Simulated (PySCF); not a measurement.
# C₆ coefficients of unlike pairs at PBE0

Calculated with PySCF 2.14 from the dipole response of each species, C₆(A,B) = (3/π) ∫ α_A(iu) α_B(iu) du, in atomic units, from isotropic polarisabilities. For ions this is the dispersion term alone; charge-induced terms of lower order in 1/R come first.

| species | configuration | basis | relativity | α (bohr³) | C₆ (like pair) |
| --- | --- | --- | --- | --- | --- |
| C | [He] 2s2 2p2 (3P) | aug-cc-pVDZ (4s3p2d) | none | 11.93 | 47.79 |
| At⁺ | [Xe] 4f14 5d10 6s2 6p4 (3P) | aug-cc-pwCVTZ-PP with ECP60MDF (8s7p6d4f1g) | core potential | 24.04 | 240.9 |
| Re | [Xe] 4f14 5d5 6s2 (6S) | x2c-TZVPPall with one added diffuse shell each of s, p, d, f type (12s8p8d4f1g) | spin-free X2C | 66.33 | 773.7 |
| Al²⁺ | [Ne] 3s1 (2S) | aug-cc-pwCVDZ (6s5p3d) | none | 14.42 | 39.74 |

(1) Estimate C₆ for Al²⁺ with Re.

No spin-orbit coupling is included, so At⁺, close to jj coupling, stand for model states.

The other pairs:

```
     pair     C₆
  Re, At⁺  407.7
    Re, C  186.4
  Al²⁺, C  41.85
   At⁺, C  106.4
Al²⁺, At⁺  91.02
```

## Answers

(1) The integral gives 174.8. The combination rule 2 C_A C_B / (C_A α_B/α_A + C_B α_A/α_B) gives 175.2 and the geometric mean 175.4.
